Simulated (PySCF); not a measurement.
PySCF input file for Al2(mu-Br)2(Cl)4 (Al₂Br₂Cl₄), SMILES [Br][Al]([Cl])[Cl].[Cl][Al]([Br])[Cl] (of the two monomers; the molecule is their bridged dimer), neutral, multiplicity 1, TDA-PBE/def2-SVPD. Geometry optimised at PBE0-D3(BJ)/def2-SVP. The isomer is the one that the SMILES or the coordinates give; other isomers of the formula were not compared.

```python
import numpy as np
from pyscf import gto, scf, dft, tdscf

mol = gto.M(
    atom='''
    Al    1.66131228   -0.00000000   -0.00084811
    Al   -1.66131227   -0.00000000   -0.00084811
    Br   -0.00000000    1.77292277    0.00428714
    Cl    2.68150329    0.00000003    1.81970053
    Cl    2.66984155   -0.00000003   -1.82787851
    Br   -0.00000000   -1.77292276    0.00428720
    Cl   -2.68150329    0.00000003    1.81970054
    Cl   -2.66984156   -0.00000003   -1.82787850
    ''',
    basis='def2-SVPD',
    charge=0,
    spin=0,
    symmetry=True,
    max_memory=1600,
    verbose=4,
)
mf = dft.RKS(mol, xc='pbe').density_fit(auxbasis='def2-universal-jkfit')
mf.grids.level = 3
mf.conv_tol = 1e-9
mf.max_cycle = 100
mf.kernel()
mf.grids = dft.Grids(mol).set(level=1).build(with_non0tab=True)  # coarser grid for the response kernel
td = tdscf.TDA(mf)
td.singlet = True
td.nstates = 6
td.conv_tol = 1e-4
td.positive_eig_threshold = 1e-6
td.kernel(x0=td.get_init_guess(mf, 11))
td.analyze()
tt = tdscf.TDA(mf)
tt.singlet = False
tt.nstates = 2
tt.conv_tol = 1e-4
tt.positive_eig_threshold = 1e-6
tt.kernel(x0=tt.get_init_guess(mf, 7))
tt.analyze(verbose=3)
```

Program output:

```
PySCF version 2.14.0

[INPUT] verbose = 4
[INPUT] num. atoms = 8
[INPUT] num. electrons = 164
[INPUT] charge = 0
[INPUT] spin (= nelec alpha-beta = 2S) = 0
[INPUT] symmetry True subgroup None
[INPUT] Mole.unit = angstrom
[INPUT] Symbol           X                Y                Z      unit          X                Y                Z       unit  Magmom
[INPUT]  1 Al     1.661312280000   0.000000000000  -0.000848110000 AA    3.139425216577   0.000000000000  -0.001602695624 Bohr   0.0
[INPUT]  2 Al    -1.661312270000   0.000000000000  -0.000848110000 AA   -3.139425197679   0.000000000000  -0.001602695624 Bohr   0.0
[INPUT]  3 Br     0.000000000000   1.772922770000   0.004287140000 AA    0.000000000000   3.350338475305   0.008101520458 Bohr   0.0
[INPUT]  4 Cl     2.681503290000   0.000000030000   1.819700530000 AA    5.067306820220   0.000000056692   3.438735630426 Bohr   0.0
[INPUT]  5 Cl     2.669841550000  -0.000000030000  -1.827878510000 AA    5.045269325484  -0.000000056692  -3.454189772878 Bohr   0.0
[INPUT]  6 Br     0.000000000000  -1.772922760000   0.004287200000 AA    0.000000000000  -3.350338456408   0.008101633841 Bohr   0.0
[INPUT]  7 Cl    -2.681503290000   0.000000030000   1.819700540000 AA   -5.067306820220   0.000000056692   3.438735649323 Bohr   0.0
[INPUT]  8 Cl    -2.669841560000  -0.000000030000  -1.827878500000 AA   -5.045269344382  -0.000000056692  -3.454189753981 Bohr   0.0

nuclear repulsion = 1800.25656419462
point group symmetry = C2v
symmetry origin: [-4.60908710e-10  4.03295218e-09  6.91363281e-10]
symmetry axis x: [ 1.00000000e+00  1.53218119e-17 -1.80232454e-09]
symmetry axis y: [-1.49978191e-17  1.00000000e+00  1.79763611e-10]
symmetry axis z: [ 1.80232454e-09 -1.79763908e-10  1.00000000e+00]
num. orbitals of irrep A1 = 83
num. orbitals of irrep A2 = 36
num. orbitals of irrep B1 = 68
num. orbitals of irrep B2 = 51
number of shells = 94
number of NR pGTOs = 430
number of NR cGTOs = 238
basis = def2-SVPD
ecp = {}


[settings echo left out]
init E= -7469.8283943679
HOMO (B2) = -0.316071611982891  LUMO (A1) = -0.0856575029186595  gap/eV = 6.26989
cycle= 1 E= -7471.22811078121  delta_E= -1.4  |g|= 0.551  |ddm|= 4.87
HOMO (A1) = -0.257582716753598  LUMO (B1) = -0.114375355638562  gap/eV = 3.89687
cycle= 2 E= -7471.07661642668  delta_E= 0.151  |g|= 0.894  |ddm|= 2.66
HOMO (A1) = -0.28857163963255  LUMO (A1) = -0.0728193771923631  gap/eV = 5.87092
cycle= 3 E= -7471.30123298746  delta_E= -0.225  |g|= 0.138  |ddm|= 1.65
HOMO (A1) = -0.295994846727995  LUMO (B1) = -0.0856182701777208  gap/eV = 5.72464
cycle= 4 E= -7471.30654769909  delta_E= -0.00531  |g|= 0.0353  |ddm|= 0.238
HOMO (A1) = -0.293559803669114  LUMO (B1) = -0.0829963491185572  gap/eV = 5.72972
cycle= 5 E= -7471.30689544065  delta_E= -0.000348  |g|= 0.0115  |ddm|= 0.0912
HOMO (A1) = -0.293808324640837  LUMO (B1) = -0.0828805831521788  gap/eV = 5.73964
cycle= 6 E= -7471.30694019176  delta_E= -4.48e-05  |g|= 0.00334  |ddm|= 0.0234
HOMO (A1) = -0.293981742040479  LUMO (B1) = -0.0829836898426768  gap/eV = 5.74155
cycle= 7 E= -7471.30694225462  delta_E= -2.06e-06  |g|= 0.000228  |ddm|= 0.00449
HOMO (A1) = -0.29397862406094  LUMO (B1) = -0.0829687930361791  gap/eV = 5.74187
cycle= 8 E= -7471.30694226659  delta_E= -1.2e-08  |g|= 4.03e-05  |ddm|= 0.00035
HOMO (A1) = -0.293979488058464  LUMO (B1) = -0.0829679931826868  gap/eV = 5.74192
cycle= 9 E= -7471.30694226708  delta_E= -4.87e-10  |g|= 1.45e-05  |ddm|= 9.49e-05
HOMO (A1) = -0.293979293884778  LUMO (B1) = -0.0829675103830261  gap/eV = 5.74192
Extra cycle  E= -7471.30694226706  delta_E= 1.46e-11  |g|= 1.69e-05  |ddm|= 5.19e-05
converged SCF energy = -7471.30694226706
tot grids = 52632
Overwritten attributes  positive_eig_threshold  of <class 'pyscf.tdscf.rks.TDA'>


******** <class 'pyscf.tdscf.rks.TDA'> for <class 'pyscf.df.df_jk.DFSymAdaptedRKS'> ********
nstates = 6 singlet
deg_eia_thresh = 1.000e-03
wfnsym = None
conv_tol = 0.0001
eigh lindep = 1e-12
eigh level_shift = 0
eigh max_cycle = 100


Excitation energies (eV)
[5.78511482 5.83965153 5.87111329 5.92712113 5.9712829  6.03408029]

** Singlet excitation energies and oscillator strengths **
Excited State   1:   B1      5.78511 eV    214.32 nm  f=0.0000
      82 -> 83       -0.70090
Excited State   2:   A1      5.83965 eV    212.31 nm  f=0.0002
      80 -> 83        0.20417
      82 -> 84       -0.67618
Excited State   3:   A2      5.87111 eV    211.18 nm  f=0.0000
      81 -> 83        0.70357
Excited State   4:   B2      5.92712 eV    209.18 nm  f=0.0000
      81 -> 84        0.70012
Excited State   5:   A1      5.97128 eV    207.63 nm  f=0.0001
      80 -> 83        0.67641
      82 -> 84        0.20330
Excited State   6:   B1      6.03408 eV    205.47 nm  f=0.0000
      80 -> 84       -0.69991

** Transition electric dipole moments (AU) **
state          X           Y           Z        Dip. S.      Osc.
  1        -0.0002     -0.0000     -0.0000      0.0000      0.0000
  2         0.0000     -0.0000     -0.0382      0.0015      0.0002
  3        -0.0000     -0.0000     -0.0000      0.0000      0.0000
  4        -0.0000      0.0006     -0.0000      0.0000      0.0000
  5         0.0000      0.0000      0.0294      0.0009      0.0001
  6        -0.0010     -0.0000     -0.0000      0.0000      0.0000

** Transition velocity dipole moments (imaginary part, AU) **
state          X           Y           Z        Dip. S.      Osc.
  1        -0.0001     -0.0000      0.0000      0.0000      0.0000
  2         0.0000     -0.0000      0.0091      0.0001      0.0003
  3        -0.0000      0.0000     -0.0000      0.0000      0.0000
  4        -0.0000      0.0000     -0.0000      0.0000      0.0000
  5        -0.0000      0.0000      0.0146      0.0002      0.0006
  6        -0.0002     -0.0000     -0.0000      0.0000      0.0000

** Transition magnetic dipole moments (imaginary part, AU) **
state          X           Y           Z
  1        -0.0000      0.1285      0.0000
  2        -0.0000      0.0000      0.0000
  3         0.0000     -0.0000     -0.0007
  4        -0.7058     -0.0000     -0.0000
  5         0.0000     -0.0000      0.0000
  6         0.0000     -0.5802      0.0000


******** <class 'pyscf.tdscf.rks.TDA'> for <class 'pyscf.df.df_jk.DFSymAdaptedRKS'> ********
nstates = 2 triplet
deg_eia_thresh = 1.000e-03
wfnsym = None
conv_tol = 0.0001
eigh lindep = 1e-12
eigh level_shift = 0
eigh max_cycle = 100


Excitation energies (eV)
[5.6808567  5.71689384]

** Triplet excitation energies and oscillator strengths **
Excited State   1:   B1      5.68086 eV    218.25 nm  f=0.0000
Excited State   2:   A1      5.71689 eV    216.87 nm  f=0.0000
```

The run converged.
